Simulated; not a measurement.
Ionisation ladder of gold, from Au22+ to Au43+. Each ion is in the ground configuration listed by NIST, and IE = E(next ion) - E(this ion). Method: scalar-relativistic Kohn-Sham, r2SCAN, spin-polarised, spherical densities, finite nucleus; open shells are filled with parallel spins first (spin-orbit coupling, left out, can overturn this in heavy ions); meta-GGA in the generalised Kohn-Sham scheme; Fermi nuclear charge, rms radius 5.4371 fm; computed with a radial shooting solver on a logarithmic mesh with Libxc functionals.

species,configuration,E (hartree),"IE, Delta-SCF (eV)",-e(HOMO) (eV),HOMO,<r> HOMO (bohr),"IE, NIST (eV)",kind,error (eV)
Au22+,[Kr] 4d10 4f11,-18810.7283,658.93,636.16,4f down,0.446,650,theory,+8.9
Au23+,[Kr] 4d10 4f10,-18786.5130,705.38,682.10,4f down,0.439,710,theory,-4.6
Au24+,[Kr] 4d10 4f9,-18760.5907,752.83,729.08,4f down,0.432,760,theory,-7.2
Au25+,[Kr] 4d10 4f8,-18732.9247,801.24,777.03,4f down,0.426,820,theory,-18.8
Au26+,[Kr] 4d10 4f7,-18703.4798,867.59,842.25,4f up,0.417,870,theory,-2.4
Au27+,[Kr] 4d10 4f6,-18671.5964,919.26,893.43,4f up,0.412,930,theory,-10.7
Au28+,[Kr] 4d10 4f5,-18637.8143,971.91,945.61,4f up,0.406,990,theory,-18.1
Au29+,[Kr] 4d10 4f4,-18602.0971,1025.5,998.77,4f up,0.401,1040,theory,-14.5
Au30+,[Kr] 4d10 4f3,-18564.4094,1080.1,1052.9,4f up,0.396,1100,theory,-19.9
Au31+,[Kr] 4d10 4f2,-18524.7170,1135.5,1107.9,4f up,0.391,1150,theory,-14.5
Au32+,[Kr] 4d10 4f1,-18482.9867,1191.8,1163.8,4f up,0.386,1210,theory,-18.2
Au33+,[Kr] 4d10,-18439.1871,1487.6,1461.5,4d,0.403,1475,theory,+12.6
Au34+,[Kr] 4d9,-18384.5190,1541.8,1515.6,4d down,0.400,1527,theory,+14.8
Au35+,[Kr] 4d8,-18327.8599,1596.2,1569.9,4d down,0.397,1584,theory,+12.2
Au36+,[Kr] 4d7,-18269.1992,1650.9,1624.5,4d down,0.395,1644,theory,+6.9
Au37+,[Kr] 4d6,-18208.5282,1705.8,1679.3,4d down,0.392,1702,theory,+3.8
Au38+,[Kr] 4d5,-18145.8401,1781.5,1754.0,4d up,0.388,1758,theory,+23.5
Au39+,[Kr] 4d4,-18080.3699,1838.9,1811.2,4d up,0.386,1845,theory,-6.1
Au40+,[Kr] 4d3,-18012.7918,1896.5,1868.7,4d up,0.383,1904,theory,-7.5
Au41+,[Kr] 4d2,-17943.0958,1954.4,1926.4,4d up,0.381,1967,theory,-12.6
Au42+,[Kr] 4d1,-17871.2738,2012.4,1984.4,4d up,0.378,2026,theory,-13.6
Au43+,[Kr],-17797.3190,2304.3,2277.0,4p,0.378,2261,theory,+43.3

Reference values: NIST Atomic Spectra Database (exp. = measured, semi-emp. = semi-empirical, theory = theoretical value adopted there). The ionisation energy per charge of the ion left behind rises most, in proportion, at Au33+ ([Kr] 4d10), from 36.117 to 43.753 eV. Open shells are spherical and high-spin; term and fine-structure splittings are not resolved. Spin-orbit splitting is averaged out at the scalar-relativistic level.

Run times: 23 timed runs behind this took 0.14 to 0.22 s of wall time each (median 0.17 s), on one thread (processor not recorded).
